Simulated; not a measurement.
Coupled-cluster diagnostics for [closo-2-CB4 (H on C)]- (CH₅B₄⁻).

Geometry of the singlet (B3LYP-D4/def2-SVPD):

Cartesian coordinates in Å:
```
B 0.968 -0.413 0.242
B 0.556 1.121 -0.269
B -0.536 -1.137 0.245
B -0.294 -0.094 -1.034
C -0.507 0.381 0.597
H -1.145 0.859 1.348
H 2.000 -0.802 0.721
H 0.934 2.257 -0.358
H -1.165 -2.083 0.630
H -0.811 -0.090 -2.121
```

Correlated methods freeze 5 core orbitals. Another isomer (singlet) lies 1.01 eV lower at PBE0-D4/def2-TZVPD; other spin states weren't run for this one.

(1) Estimate the CCSD(T) correlation energy, the shares of MP2 and (T), T1 and the reference's ⟨S²⟩ for: charge -1, singlet, own geometry in def2-SVPD; and the rough time on 2 threads of Intel Xeon Platinum 8259CL on a shared host.

Answers

(1) 
```csv
state,basis,correlation (eV),MP2 share (%),(T) share (%),T1,⟨S²⟩ (pure),wall time
"charge -1, singlet, own geometry",def2-SVPD,-16.601,90.0,4.9,0.013,0.00 (0.00),14 s
```
Customary marks for T1 are 0.02 (closed shells), 0.045 (open shells) and about 0.05 (3d metals). T1 stays under 0.02 throughout.
